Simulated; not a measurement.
Fm47+, 53 electrons, occupied as [Kr] 4d10 4f7. Calculated with a radial shooting solver on a logarithmic mesh with Libxc functionals: non-relativistic Kohn-Sham, LDA (Slater exchange, Perdew-Wang correlation), spin-unpolarised, spherical densities, point nucleus; relativity is left out, which matters for an element this heavy.

Radial electron density D(r) = 4 pi r^2 rho(r):

```
   r/bohr * D(r) (the largest magnitude, 188, reaches the edge; | marks zero)
0.0005009 |*
0.0005648 |*
0.0006368 |*
0.0007179 |*
0.0008095 |*
0.0009127 | *
 0.001029 | *
  0.00116 |  *
 0.001308 |  *
 0.001475 |   *
 0.001663 |    *
 0.001875 |     *
 0.002114 |       *
 0.002384 |        *
 0.002688 |          *
  0.00303 |            *
 0.003444 |               *
 0.003883 |                 *
 0.004378 |                    *
 0.004936 |                       *
 0.005566 |                          *
 0.006275 |                             *
 0.007075 |                                *
 0.007978 |                                  *
 0.008995 |                                    *
  0.01014 |                                     *
  0.01143 |                                     *
  0.01289 |                                     *
  0.01454 |                                    *
  0.01639 |                                   *
  0.01848 |                                  *
  0.02083 |                                   *
  0.02349 |                                    *
  0.02649 |                                       *
  0.02986 |                                           *
  0.03367 |                                               *
  0.03796 |                                                   *
   0.0428 |                                                     *
  0.04826 |                                                      *
  0.05441 |                                                    *
  0.06135 |                                                  *
  0.06917 |                                               *
  0.07799 |                                               *
  0.08794 |                                                *
  0.09915 |                                                  *
   0.1118 |                                                    *
    0.126 |                                                  *
   0.1421 |                                             *
   0.1615 |                                      *
   0.1821 |                                *
   0.2053 |                              *
   0.2315 |                               *
    0.261 |                                *
   0.2943 |                               *
   0.3318 |                          *
   0.3741 |                   *
   0.4218 |           *
   0.4756 |     *
   0.5363 | *
   0.6046 |*
   0.6817 *
   0.7686 *
   0.8667 *
   0.9771 *
```

D(r) has 4 maxima, at r = 0.0114, 0.0467, 0.113, 0.270 bohr, and minima at 0.0191, 0.0768, 0.209 bohr, inside which lie 1.89, 11.51, 30.94 electrons.

Time and hardware: the calculation behind this took 0.09 s of wall time on one thread (processor not recorded).
